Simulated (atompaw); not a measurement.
Building the PAW (atompaw) potential for Cm (Z = 96) (PBE, scalar-relativistic).

- Element: Cm (Z = 96)
- Generator: atompaw 4.2.0.5
- Type: PAW
- Functional: PBE
- Relativity: scalar-relativistic
- Frozen core: [Rn] 5f7
- Valence charge: 3
- Reference configuration: 6d1 7s2 7p0
- Partial waves: 7s (bound): rc 3.00 bohr; 7s channel at 3.1 Ry: rc 3.00 bohr; 7p (bound, empty): rc 3.00 bohr; 7p channel at 2.75 Ry: rc 3.00 bohr; 6d (bound): rc 3.00 bohr; 6d channel at 1.9 Ry: rc 3.00 bohr
- Local potential: troulliermartins scheme with l = 3 at 0 Ry, radius 2.25 bohr
- Core correction: smooth core density matched at 2.40 bohr
- Augmentation charge: gaussian compensation charge, radius 2.80 bohr; PAW radius 3.00 bohr; waves and projectors: modrrkj vanderbiltortho

All-electron outer shells of the reference configuration (PBE, scalar-relativistic, ld1.x):

```tsv
shell	level (eV)	outermost node (bohr)	outermost maximum (bohr)
6p	-25.95	0.82	1.49
5f	-6.80	0.40	0.91
7s	-4.53	1.60	3.23
6d	-2.01	0.98	2.25
7p	-1.11	2.06	4.82
```

**Question.** Is a potential produced?

**Answer.** No. atompaw 4.2.0.5 stopped with "atompaw: The overlap operator has at least one negative eigenvalue!": the overlap operator built from these waves and projectors is not positive definite.

The atompaw run behind this lasted 14 s of wall time on one thread (processor not recorded).
